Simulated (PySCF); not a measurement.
C5H9O2, charge +1, singlet, at a GFN2-xTB geometry of the parent state (a state made from the parent by changing its charge); MP2/STO-3G run with PySCF.

Input for PySCF:
```python
from pyscf import gto, scf, mp

mol = gto.M(
    atom='''
C    -1.93226118   -0.87877838   -1.08309144
C    -1.16615806   -0.14511909   -0.07081910
C    -1.75632854    1.22564485    0.26526519
O     0.19073755    0.01307569   -0.54660046
C     1.17683098   -0.11673203    0.33964215
C     2.51978152    0.05901122   -0.32114520
O     1.00976696   -0.36191531    1.50618197
H    -1.44871035   -1.62616847   -1.67889592
H    -2.96093549   -0.64248765   -1.26083837
H    -1.08549622   -0.72327435    0.87341570
H    -1.76997595    1.85092644   -0.62406514
H    -2.77012522    1.10472935    0.63505391
H    -1.15615889    1.71025297    1.03154598
H     2.90572232   -0.92450228   -0.58295465
H     2.41993657    0.65210946   -1.22451736
H     3.21051858    0.52497187    0.37549431
''',
    basis='sto-3g',
    charge=1,
    verbose=4,
)

mf = scf.RHF(mol)
mf.kernel()

pt = mp.MP2(mf)
pt.kernel()
print('E(MP2) = %.10f' % pt.e_tot)
```

### Question
What does PySCF print? Leave out banner, timings and long lists.

### Answer

```
PySCF version 2.14.0

[INPUT] verbose = 4
[INPUT] num. atoms = 16
[INPUT] num. electrons = 54
[INPUT] charge = 1
[INPUT] spin (= nelec alpha-beta = 2S) = 0
[INPUT] symmetry False subgroup None
[INPUT] Mole.unit = angstrom
[INPUT] Symbol           X                Y                Z      unit          X                Y                Z       unit  Magmom
[INPUT]  1 C     -1.932261180000  -0.878778380000  -1.083091440000 AA   -3.651444431329  -1.660650462389  -2.046746189461 Bohr   0.0
[INPUT]  2 C     -1.166158060000  -0.145119090000  -0.070819100000 AA   -2.203719351354  -0.274235335546  -0.133828703388 Bohr   0.0
[INPUT]  3 C     -1.756328540000   1.225644850000   0.265265190000 AA   -3.318979925357   2.316133092484   0.501278559481 Bohr   0.0
[INPUT]  4 O      0.190737550000   0.013075690000  -0.546600460000 AA    0.360441731171   0.024709472990  -1.032925168961 Bohr   0.0
[INPUT]  5 C      1.176830980000  -0.116732030000   0.339642150000 AA    2.223888247104  -0.220591566665   0.641830643858 Bohr   0.0
[INPUT]  6 C      2.519781520000   0.059011220000  -0.321145200000 AA    4.761696966540   0.111515044076  -0.606876474219 Bohr   0.0
[INPUT]  7 O      1.009766960000  -0.361915310000   1.506181970000 AA    1.908183004035  -0.683920816187   2.846271417058 Bohr   0.0
[INPUT]  8 H     -1.448710350000  -1.626168470000  -1.678895920000 AA   -2.737665795323  -3.073013040703  -3.172653480450 Bohr   0.0
[INPUT]  9 H     -2.960935490000  -0.642487650000  -1.260838370000 AA   -5.595357148605  -1.214125696915  -2.382639206643 Bohr   0.0
[INPUT] 10 H     -1.085496220000  -0.723274350000   0.873415700000 AA   -2.051290565051  -1.366790434423   1.650516465895 Bohr   0.0
[INPUT] 11 H     -1.769975950000   1.850926440000  -0.624065140000 AA   -3.344769792567   3.497744048316  -1.179312198488 Bohr   0.0
[INPUT] 12 H     -2.770125220000   1.104729350000   0.635053910000 AA   -5.234777996551   2.087635913269   1.200077964234 Bohr   0.0
[INPUT] 13 H     -1.156158890000   1.710252970000   1.031545980000 AA   -2.184823658581   3.231909717024   1.949339387096 Bohr   0.0
[INPUT] 14 H      2.905722320000  -0.924502280000  -0.582954650000 AA    5.491019378836  -1.747056110736  -1.101624631542 Bohr   0.0
[INPUT] 15 H      2.419936570000   0.652109460000  -1.224517360000 AA    4.573017356119   1.232308282638  -2.314002445175 Bohr   0.0
[INPUT] 16 H      3.210518580000   0.524971870000   0.375494310000 AA    6.067000834028   0.992053057401   0.709581407233 Bohr   0.0

nuclear repulsion = 310.932124447775
number of shells = 30
number of NR pGTOs = 132
number of NR cGTOs = 44
basis = sto-3g
ecp = {}

******** <class 'pyscf.scf.hf.RHF'> ********
method = RHF
initial guess = minao
damping factor = 0
level_shift factor = 0
DIIS = <class 'pyscf.scf.diis.CDIIS'>
diis_start_cycle = 1
diis_space = 8
diis_damp = 0
SCF conv_tol = 1e-09
SCF conv_tol_grad = None
SCF max_cycles = 50
direct_scf = True
direct_scf_tol = 1e-13
Set gradient conv threshold to 3.16228e-05
Initial guess from minao.
init E= -341.354486774931
  HOMO = -0.330111121950699  LUMO = -0.0457691055444632  gap/eV = 7.73734
cycle= 1 E= -339.380742446289  delta_E= 1.97  |g|= 0.827  |ddm|= 4.88
  HOMO = -0.348704650018271  LUMO = -0.296647567427606  gap/eV = 1.41655
cycle= 2 E= -339.227016949143  delta_E= 0.154  |g|= 1.09  |ddm|= 2.35
  HOMO = -0.504795641717877  LUMO = -0.201379630499493  gap/eV = 8.25637
cycle= 3 E= -339.6130871861  delta_E= -0.386  |g|= 0.227  |ddm|= 1.68
  HOMO = -0.479692361263264  LUMO = -0.207574775852106  gap/eV = 7.40470
cycle= 4 E= -339.632740882197  delta_E= -0.0197  |g|= 0.0742  |ddm|= 0.289
  HOMO = -0.496589680876184  LUMO = -0.189894916767106  gap/eV = 8.34559
cycle= 5 E= -339.637705475595  delta_E= -0.00496  |g|= 0.0284  |ddm|= 0.192
  HOMO = -0.506699993542388  LUMO = -0.18590260519007  gap/eV = 8.72934
cycle= 6 E= -339.639034000505  delta_E= -0.00133  |g|= 0.015  |ddm|= 0.126
  HOMO = -0.511414688287834  LUMO = -0.188471253967009  gap/eV = 8.78774
cycle= 7 E= -339.639269199794  delta_E= -0.000235  |g|= 0.00485  |ddm|= 0.0637
  HOMO = -0.511642083421771  LUMO = -0.187511876911138  gap/eV = 8.82003
cycle= 8 E= -339.63928638636  delta_E= -1.72e-05  |g|= 0.00125  |ddm|= 0.0147
  HOMO = -0.51189583004839  LUMO = -0.187721348115597  gap/eV = 8.82124
cycle= 9 E= -339.639288018476  delta_E= -1.63e-06  |g|= 0.000348  |ddm|= 0.00532
  HOMO = -0.511910652827125  LUMO = -0.187715820001714  gap/eV = 8.82179
cycle= 10 E= -339.639288150285  delta_E= -1.32e-07  |g|= 0.00015  |ddm|= 0.00119
  HOMO = -0.511936552569011  LUMO = -0.18772217352647  gap/eV = 8.82232
cycle= 11 E= -339.639288187592  delta_E= -3.73e-08  |g|= 6.13e-05  |ddm|= 0.000654
  HOMO = -0.511933504006921  LUMO = -0.187724182584536  gap/eV = 8.82218
cycle= 12 E= -339.639288194649  delta_E= -7.06e-09  |g|= 2.41e-05  |ddm|= 0.000309
  HOMO = -0.511929657236003  LUMO = -0.187723840777639  gap/eV = 8.82209
cycle= 13 E= -339.639288195758  delta_E= -1.11e-09  |g|= 7.88e-06  |ddm|= 0.000145
  HOMO = -0.51192861012584  LUMO = -0.187724344174276  gap/eV = 8.82205
cycle= 14 E= -339.639288195817  delta_E= -5.89e-11  |g|= 2.33e-06  |ddm|= 2.99e-05
  HOMO = -0.511928551948328  LUMO = -0.187724632272517  gap/eV = 8.82204
Extra cycle  E= -339.63928819582  delta_E= -3.18e-12  |g|= 1.12e-06  |ddm|= 5e-06
converged SCF energy = -339.63928819582

******** <class 'pyscf.mp.mp2.RMP2'> ********
nocc = 27, nmo = 44
E(RMP2) = -339.994867680924  E_corr = -0.35557948510466
E(SCS-RMP2) = -340.014525837813  E_corr = -0.375237641992978
E_corr(same-spin) = -0.0593743155376316
E_corr(oppo-spin) = -0.296205169567028
E(MP2) = -339.9948676809
```
